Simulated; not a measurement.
Rg I, 111 electrons, occupied as [Rn] 5f14 6d10 7s1 (a chosen configuration; the ground configuration is not known). Method: non-relativistic Kohn-Sham, BLYP, spin-unpolarised, spherical densities, point nucleus; relativity is left out, which matters for an element this heavy; computed with a radial shooting solver on a logarithmic mesh with Libxc functionals.

Local quantities along the radius. ELF = 1/(1 + alpha^2) is the electron localisation function; alpha = (tau - tau_W)/tau_unif compares the Pauli kinetic energy density with that of the uniform gas; r v_xc is r times the local exchange-correlation potential (hartree bohr); s = |grad rho|/(2 (3 pi^2)^(1/3) rho^(4/3)) is the reduced gradient; -r V(r) is the screened charge that the Kohn-Sham potential presents (atomic units).

| r (bohr) | ELF | alpha | r v_xc | s | -r V(r) |
|---|---|---|---|---|---|
| 0.001012 | 0.999 | 0.02833 | -0.1310 | 0.3874 | 110.3 |
| 0.001404 | 0.999 | 0.03186 | -0.1633 | 0.3986 | 110.0 |
| 0.001934 | 0.999 | 0.03734 | -0.2037 | 0.4141 | 109.6 |
| 0.002685 | 0.998 | 0.04679 | -0.2553 | 0.4367 | 109.0 |
| 0.003697 | 0.996 | 0.06344 | -0.3153 | 0.4682 | 108.2 |
| 0.005132 | 0.991 | 0.09752 | -0.3836 | 0.5143 | 107.2 |
| 0.007068 | 0.971 | 0.1721 | -0.4502 | 0.5758 | 105.8 |
| 0.009811 | 0.882 | 0.3653 | -0.5074 | 0.6476 | 103.8 |
| 0.01351 | 0.595 | 0.8245 | -0.5453 | 0.6658 | 101.4 |
| 0.01876 | 0.343 | 1.383 | -0.5814 | 0.4920 | 98.20 |
| 0.02583 | 0.464 | 1.075 | -0.6935 | 0.2784 | 94.23 |
| 0.03586 | 0.688 | 0.6736 | -0.8597 | 0.3029 | 89.17 |
| 0.04938 | 0.599 | 0.8180 | -0.9414 | 0.4060 | 83.08 |
| 0.06855 | 0.395 | 1.237 | -0.9868 | 0.3073 | 75.65 |
| 0.0944 | 0.596 | 0.8226 | -1.187 | 0.2303 | 67.40 |
| 0.131 | 0.558 | 0.8908 | -1.265 | 0.3755 | 58.00 |
| 0.1805 | 0.395 | 1.239 | -1.289 | 0.2177 | 48.28 |
| 0.2505 | 0.704 | 0.6482 | -1.531 | 0.3008 | 38.48 |
| 0.345 | 0.357 | 1.341 | -1.315 | 0.5426 | 29.48 |
| 0.4789 | 0.540 | 0.9227 | -1.444 | 0.1496 | 21.21 |
| 0.6595 | 0.655 | 0.7256 | -1.519 | 0.4366 | 14.22 |
| 0.9156 | 0.333 | 1.415 | -1.272 | 0.5038 | 8.811 |
| 1.261 | 0.625 | 0.7750 | -1.292 | 0.4320 | 5.207 |
| 1.75 | 0.589 | 0.8352 | -1.156 | 0.7149 | 2.795 |
| 2.41 | 0.305 | 1.511 | -0.9217 | 1.067 | 1.526 |
| 3.346 | 0.159 | 2.296 | -0.7167 | 1.510 | 0.9016 |
| 4.608 | 0.139 | 2.488 | -0.5537 | 2.294 | 0.5979 |
| 6.397 | 0.171 | 2.199 | -0.3882 | 4.468 | 0.3944 |
| 8.809 | 0.177 | 2.153 | -0.2518 | 11.48 | 0.2522 |
| 12.23 | 0.105 | 2.925 | -0.1564 | 43.49 | 0.1565 |

On this mesh the ELF has minima near r = 0.019, 0.069, 0.18, 0.41, 0.92 bohr, which separate the shells, and maxima near 0.036 (0.69), 0.11 (0.65), 0.25 (0.70), 0.56 (0.71), 1.5 (0.67), 7.5 (0.18).

The run behind this took 0.2 s of wall time on one thread of Arm Neoverse N1. The host was shared with other jobs, which can slow a run.
